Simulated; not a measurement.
The input (input.yaml):

```yaml
crystal:
  periodic: [false, false, false]
  atoms:
    - { symbol: Al, position_ang: [0.0, 0.0, 0.0] }
    - { symbol: F, position_ang: [0.0, 0.0, 2.04] }
    - { symbol: O, position_ang: [1.5415, 0.0, -0.89] }
    - { symbol: Si, position_ang: [2.3874, -1.376, -1.352] }
    - { symbol: H, position_ang: [1.4599, -2.3514, -1.9176] }
    - { symbol: H, position_ang: [3.3882, -1.0195, -2.3535] }
    - { symbol: H, position_ang: [3.0504, -1.9546, -0.187] }
    - { symbol: H, position_ang: [-1.351, 0.0, -0.78] }
    - { symbol: Br, position_ang: [0.1215, 2.5689, 0.8545] }
    - { symbol: H, position_ang: [0.0562, 1.1879, 1.9844] }
basis:
  gaussian: { orbitals: def2-SVP }
hamiltonian:
  xc: b3lyp
relax:
  f_tol: 0.15
  max_steps: 25
  restrain:
    - { distance: [0, 8], at: 3.61, k: 30.0 }
    - { distance: [9, 1], at: 2.12, k: 30.0 }
    - { distance: [0, 1], at: 1.69, k: 30.0 }
    - { distance: [9, 8], at: 1.55, k: 30.0 }
output:
  orbitals: {}
```

Run as:

```bash
$ dft run input.yaml --threads 4 --pin off --max-ram 5120MiB --backend cpu --events-out ev --progress --plain --runs-dir out
```

Hardware: 4 threads of Arm Neoverse N1, with other jobs on the host.

Roughly how long does this run take, and how much memory?

37 s, with a peak of 0.32 GiB, for 9 ionic steps.
